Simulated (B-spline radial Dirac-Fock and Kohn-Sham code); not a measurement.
Form factor and incoherent scattering function of Cd⁴⁺

System: cadmium as Cd⁴⁺, [Kr] 4d8.

Level of theory: configuration-average Dirac-Fock orbitals; a radial finite-basis atomic code. f₀ is the Fourier transform of the spherical electron density, S the Waller-Hartree incoherent function, and s = sin θ/λ.

| s (Å⁻¹) | f₀ | S |
| --- | --- | --- |
| 0 | 44.000 | 0.000 |
| 0.05 | 43.584 | 0.417 |
| 0.06 | 43.404 | 0.595 |
| 0.07 | 43.194 | 0.801 |
| 0.09 | 42.685 | 1.288 |
| 0.12 | 41.723 | 2.172 |
| 0.15 | 40.558 | 3.186 |
| 0.19 | 38.767 | 4.635 |
| 0.25 | 35.792 | 6.820 |
| 0.31 | 32.760 | 8.879 |
| 0.4 | 28.598 | 11.706 |
| 0.5 | 24.879 | 14.585 |
| 0.64 | 21.208 | 18.176 |
| 0.81 | 18.246 | 21.675 |
| 1.03 | 15.304 | 24.974 |
| 1.3 | 12.109 | 28.003 |
| 1.65 | 8.860 | 31.079 |
| 2.1 | 6.489 | 34.026 |
| 2.66 | 5.179 | 36.577 |
| 3.38 | 4.142 | 38.766 |
| 4.29 | 2.990 | 40.495 |
| 5.44 | 1.992 | 41.695 |
| 6.91 | 1.396 | 42.480 |

f₀ starts at the number of electrons, 44, and has fallen to half at s ≈ 0.61 Å⁻¹. The sum of ⟨r²⟩ over the electrons is 22.80 bohr².

Values without a named source are computed, but for edge energies of neutral atoms, which are taken from tables.
